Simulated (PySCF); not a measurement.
An unknown is described by computed data only.

Elements present: B, C, H and P. Monoisotopic mass: 146.1396 u.

* XPS: P2p3/2 136.5, B1s 192.7, C1s 290.6 (×2), C1s 290.7 (×2), C1s 290.7 (×2), C1s 290.7, P1s 2150.2 eV [ΔSCF SCAN, pcX-2 on the ionised atom, pcseg-1 elsewhere, spin-free X2C, 2p3/2 from a spin–orbit splitting computed afterwards within the 2p shell]
* Dipole: 5.13 D [PBE0/pcSseg-1]
* 1H NMR: chemical shifts (computed TMS as zero) by class: 1.55 (2 H), 1.10 (6 H), 1.02 (6 H), 0.95 (3 H), 0.61 (3 H) ppm [GIAO PBE0/pcSseg-1]
* NMR, other nuclei: isotropic shieldings of nuclei other than C and H, by class: 152 (1 B), 305 (1 P) ppm [GIAO PBE0/pcSseg-1]
* 13C NMR: chemical shifts (computed TMS as zero) by class: 25.0 (2 C), 17.2 (2 C), 16.8 (2 C), 3.7 (1 C) ppm [GIAO PBE0/pcSseg-1]
* Rotational structure: rotational constants A, B, C: 1.667, 1.008, 0.901 GHz [PBE0-D3(BJ)/def2-SVP]

Gas-phase values; electronic properties from PySCF, density fitting. Levels stand in brackets. The structure is a single PBE0-D3(BJ)/def2-SVP conformer in the gas phase; no vibrational or solvent corrections. Each NMR value is the plain mean over a class of atoms that symmetry, rotation or inversion makes alike.

Problem. Which formula fits the mass and the elements?

Solution. C7H20BP (calculated 146.1396). No other formula that holds each of these elements comes within 0.0003 u with a fitting electron parity and a possible valence count.

Problem. What is the compound? Reason from the data.

Solution. Numbering: `[BH3-:1][P+:2]([CH3:3])([CH:4]([CH3:5])[CH3:6])[CH:7]([CH3:8])[CH3:9]`. 7 carbons fall into 4 classes; from least to most shielded: sp3 carbon bound to phosphorus [C4/C7] (25.0 ppm, 2 C), methyl carbon [C5/C9] (17.2 ppm, 2 C), methyl carbon [C6/C8] (16.8 ppm, 2 C), sp3 carbon bound to phosphorus [C3] (3.7 ppm). Hydrogen classes from least to most shielded: 2 H on 2 like atoms (sp3 carbon bound to phosphorus), C4/C7 (1.55 ppm), 6 H on 2 methyl carbons, C5/C9 (1.10 ppm, a mean of values up to 1.3 ppm apart in this geometry), 6 H on 2 methyl carbons, C6/C8 (1.02 ppm, a mean of values up to 0.8 ppm apart in this geometry), 3 H on an sp3 carbon bound to phosphorus, C3 (0.95 ppm), 3 H on a four-coordinate boron, B1 (0.61 ppm). The other shieldings belong to: 152 ppm, four-coordinate boron [B1]; 305 ppm, phosphorus bonded to B and 3 C [P2]. The core levels belong to: P2p3/2 136.5 eV, phosphorus bonded to B and 3 C [P2]; B1s 192.7 eV, four-coordinate boron [B1]; C1s 290.6 eV, methyl carbon [C6/C8]; C1s 290.7 eV, methyl carbon [C5/C9]; C1s 290.7 eV, sp3 carbon bound to phosphorus [C4/C7]; C1s 290.7 eV, sp3 carbon bound to phosphorus [C3]; P1s 2150.2 eV, phosphorus bonded to B and 3 C [P2]. One atom of each topological class was ionised and stands for its class. The optimised geometry has point group C1 and is an asymmetric top. Structure: `[BH3-][P+](C)(C(C)C)C(C)C`. Computed isomers that give other values at the same levels: `[BH3-][P@+](C)(CCC)C(C)C` (smallest rotational constant: 0.750 GHz; this holds for the one conformer computed); `[BH3-][P@@H+](CCC)C(C)(C)C` (rotational constant A: 2.056 GHz; this holds for the one conformer computed); `[BH3-][P@+](C)(CC)C(C)(C)C` (rotational constant A: 1.741 GHz; this holds for the one conformer computed). The assignments are read from this structure; whether some other isomer fits the data as well wasn't checked.

Conformer computed: `[BH3-:1][P+:2]([CH3:3])([CH:4]([CH3:5])[CH3:6])[CH:7]([CH3:8])[CH3:9]`: B1–P2–C4–C5 -63°, B1–P2–C7–C8 179°.

Time and hardware: 6 timed runs behind this (inputs of 29 atoms) needed 78 s to 4.5 min of wall time each (median 4 min), on one thread of various AMD EPYC, Arm Neoverse and Intel Xeon processors. Among them: PBE0/pcSseg-1 NMR shielding, 78 s; PBE0-D3(BJ)/def2-SVP geometry optimisation (4 runs), 2.7 to 4.5 min each. The times give a sense of scale, and aren't a controlled comparison. The hosts were shared with other jobs.
